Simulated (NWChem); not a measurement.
```json
[
 {"": "A", "SMILES": "[F][Zr]([Cl])([Cl])[Cl]", "formula": "ZrCl3F", "geometry optimised at": "PBE0/def2-SVP"},
 {"": "B", "SMILES": "[OH][Sn][F]", "formula": "SnHOF, singlet", "geometry optimised at": "PBE0/def2-SVP"},
 {"": "C", "SMILES": "[Cl][Mo](=[S])(=[NH])[Cl]", "formula": "MoNHSCl2", "geometry optimised at": "PBE0/def2-SVP"},
 {"": "D", "SMILES": "C=C/C=C/C#N", "formula": "C5H5N", "geometry optimised at": "B3LYP/6-31G* (spherical d)"}
]
```

Rank by dipole moment, lowest first, as NWChem gives it at RPBE/def2-SVP; def2 core potentials past Kr. Flexible species stand in one conformer each, which need not be the lowest.

A (0.10 D), B (1.35 D), C (1.96 D), D (4.33 D)
